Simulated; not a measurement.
Values are calculated unless marked as measured or tabulated.
Species: Ga III. Configuration: [Ar] 3d10 4s1. Code: a radial shooting solver on a logarithmic mesh with Libxc functionals. Model: scalar-relativistic Kohn-Sham, BLYP, spin-unpolarised, spherical densities, point nucleus.

Local quantities along the radius. ELF = 1/(1 + alpha^2) is the electron localisation function; alpha = (tau - tau_W)/tau_unif compares the Pauli kinetic energy density with that of the uniform gas; -r V(r) is the screened charge that the Kohn-Sham potential presents (atomic units). tau is taken from the large components.

r (bohr)    ELF    alpha  -r V(r)
0.004083  1.000  0.02004    30.54
0.00464   1.000  0.02087    30.46
0.005316  1.000  0.02197    30.38
0.006091  0.999  0.02337    30.28
0.006922  0.999  0.02500    30.18
0.007931  0.999  0.02718    30.05
0.009014  0.999  0.02977    29.92
0.01033   0.999  0.03329    29.76
0.01174   0.999  0.03756    29.58
0.01345   0.998  0.04351    29.38
0.01528   0.997  0.05097    29.15
0.01751   0.996  0.06175    28.89
0.02006   0.994  0.07689    28.59
0.0228    0.991  0.09718    28.28
0.02612   0.984   0.1287    27.92
0.02969   0.971   0.1731    27.53
0.03401   0.943   0.2453    27.08
0.03866   0.891   0.3504    26.62
0.04429   0.786   0.5223    26.07
0.05034   0.634   0.7597    25.52
0.05767   0.458    1.088    24.86
0.06607   0.333    1.414    24.16
0.07509   0.289    1.570    23.44
0.08603   0.318    1.466    22.63
0.09778   0.414    1.191    21.83
0.112     0.561   0.8846    20.93
0.1273    0.688   0.6734    20.02
0.1459    0.772   0.5430    19.00
0.1658    0.802   0.4969    18.00
0.1899    0.781   0.5303    16.90
0.2176    0.681   0.6851    15.76
0.2473    0.494    1.011    14.65
0.2834    0.294    1.549    13.46
0.3221    0.221    1.879    12.31
0.369     0.278    1.611    11.12
0.4194    0.444    1.119    10.04
0.4805    0.632   0.7627    8.896
0.5461    0.734   0.6024    7.842
0.6256    0.771   0.5448    6.794
0.7168    0.759   0.5629    5.865
0.8146    0.708   0.6424    5.119
0.9333    0.605   0.8074    4.467
1.061     0.469    1.063    3.977
1.215     0.319    1.460    3.570
1.381     0.215    1.910    3.277
1.582     0.158    2.313    3.043
1.799     0.142    2.454    2.876
2.061     0.155    2.331    2.738
2.361     0.189    2.072    2.629
2.683     0.228    1.840    2.549
3.074     0.262    1.677    2.487
3.494     0.272    1.635    2.444
4.003     0.247    1.746    2.382
4.549     0.189    2.071    2.292
5.212     0.111    2.836    2.219
5.924     0.050    4.367    2.176

On this mesh the ELF has minima near r = 0.075, 0.32, 1.8 bohr, which separate the shells, and maxima near 0.17 (0.80), 0.63 (0.77), 3.5 (0.27).

Self-consistent cycle (total energy in hartree, residual of the potential): 1: -1936.714986, 8e+00; 2: -1941.776424, 4e+00; 3: -1943.216815, 7e-01; 4: -1943.148372, 1e+00; 5: -1943.320451, 3e-01; 6: -1943.336066, 9e-02; 7: -1943.337885, 3e-03; 8: -1943.337886, 9e-04; 9: -1943.337886, 7e-04; 10: -1943.337886, 1e-04; 11: -1943.337886, 1e-05; 12: -1943.337886, 6e-06; 13: -1943.337886, 5e-08; 14: -1943.337886, 4e-09.

Cost: the calculation behind this took 0.09 s of wall time on one thread (processor not recorded).
